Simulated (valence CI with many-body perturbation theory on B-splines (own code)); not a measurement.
Values are calculated unless marked as measured or tabulated.
## Ladder of approximations for Mt⁶⁺

Method: configuration interaction combined with many-body perturbation theory (CI+MBPT): three valence electrons over a frozen Dirac-Fock core [Rn] 5f14, radial functions for each j: 9 s, 9 p, 10 d, 8 f, 5 g, 3 h, 1 i, with the one-electron correlation potential Σ1 (screened to all orders), the two-electron term Σ2, the three-electron term Σ3, Breit, model QED; selected single and double excitations, second order for the rest, scaled by the run's own slope (own B-spline code, finite nucleus).

No measured levels were compared; by estimate terms of the open shell hold to 2 to 4 % of their energy, and close levels can change places; different configurations can be misplaced against each other by 1,000 to 8,000 cm⁻¹. Core correlation moves these levels by up to 18000 cm⁻¹, and in measured spectra 5 to 20 % of such shifts remained as error; rates that hang on mixing are uncertain with them. The start configuration was taken from a lighter ion of the sequence.

Each rung adds one term. CI alone is the Dirac-Coulomb CI over the frozen core; QED comes last and gives the full result, which names the levels. Energies are above (6d3/2^3) J=3/2 on the same rung, in cm⁻¹.

Levels are named by their leading jj configuration (3d3/2^4 stands for four electrons in 3d with j = 3/2), which in mixed levels can hold well under half, so a name can repeat and another be missing. Letters in brackets count levels of one name in rising energy.

```tsv
Level	CI alone	Σ1	Σ2	Σ3	Breit	QED	Full
(6d3/2^2 6d5/2) J=5/2 [a]	16613	+2196	+230	+6.1	-290	+60	18816
(6d3/2^2 6d5/2) J=3/2	21694	+2108	+258	+67	-263	+68	23933
(6d3/2^2 6d5/2) J=7/2	23635	+2492	+397	-9.3	-325	+69	26258
(6d3/2^2 6d5/2) J=1/2	24986	+2210	+240	+79	-269	+78	27324
(6d3/2^2 6d5/2) J=9/2	25450	+2347	+396	-13	-305	+64	27937
(6d3/2^2 6d5/2) J=5/2 [b]	39589	+3000	+527	-13	-360	+95	42837
(6d3/2 6d5/2^2) J=7/2 [a]	40821	+4359	+881	-9.6	-565	+128	45614
(6d3/2 6d5/2^2) J=9/2	43901	+4573	+695	+11	-600	+129	48707
(6d3/2 6d5/2^2) J=3/2 [a]	46191	+4319	+1290	+7.8	-524	+173	51457
(6d3/2 6d5/2^2) J=1/2	46332	+4480	+1088	+86	-545	+176	51617
(6d3/2 6d5/2^2) J=11/2	52142	+4663	+664	-15	-603	+130	56980
(6d3/2 6d5/2^2) J=5/2 [a]	54025	+4140	+453	-72	-510	+141	58177
(6d3/2 6d5/2^2) J=5/2 [b]	52642	+4001	+1902	+76	-398	+288	58512
(6d3/2 6d5/2^2) J=7/2 [b]	57984	+4563	+785	+2.6	-558	+163	62940
(6d3/2^2 7s) J=3/2	57878	+2328	+3693	+146	+221	+791	65057
(6d3/2 6d5/2^2) J=3/2 [b]	64106	+5712	+2435	+58	-670	+233	71874
(6d3/2^2 7s) J=5/2	64615	+3151	+3481	+46	+50	+688	72031
(6d5/2^3) J=9/2	66454	+6747	+1535	+0.6	-865	+219	74090
(6d3/2^2 7s) J=1/2	76803	+2620	+3890	+128	+217	+826	84483
```

The middle columns are the shifts that each term adds.

Problem. How does the ionisation energy move along the ladder, and which term matters most?

Solution. CI alone 78.417, + Σ1 80.158, + Σ2 80.861, + Σ3 80.855, + Breit 80.821, + QED 80.841 eV. The largest step is Σ1, 1.741 eV.

Time and hardware: the calculation behind this needed 2.9 min (wall time) on one thread of Intel Xeon at 2.3 GHz. The host was shared, so the time is rough.
